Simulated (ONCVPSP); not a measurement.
**Building the ONCV potential for silicon (PBE, scalar-relativistic).**

ONCVPSP 4.0.1 input, shortened (lines: element, Z, core and valence counts, functional; n l f; lmax; l rc ep ncon nbas qcut; lloc lpopt rc5 dvloc0; l nproj debl; icmod fcfact rcfact), PBE, scalar-relativistic:

```
  Si 14.00    3    2        4      upf
    1    0    2.00
    2    0    2.00
    2    1    6.00
    3    0    2.00
    3    1    1.00
    2
    0    1.25    0.00    5    8    5.70
    1    2.20    0.00    4    8    3.90
    2    1.65    0.08    3    7    5.50
    4    2    1.25    1.00
    0    2    3.30
    1    3    2.40
    2    3    0.40
    0    0.00    0.00
```

All-electron outer shells of the reference configuration (PBE, scalar-relativistic, ld1.x):

```tsv
shell	level (eV)	outermost node (bohr)	outermost maximum (bohr)
2s	-149.00	0.15	0.45
2p	-105.08	–	0.39
3s	-19.03	0.72	1.75
3p	-11.66	0.71	2.04
```

Problem. Does the generator finish with these settings?

Solution. No. ONCVPSP 4.0.1 stopped with "optimize: ERROR ps0norm > uunorm, code will stop": the continuity conditions at rc already need more norm inside rc than the all-electron wave has, so norm conservation cannot be met. It happened in the s channel.

The ONCVPSP run behind this lasted 0.32 s of wall time on one thread (processor not recorded).
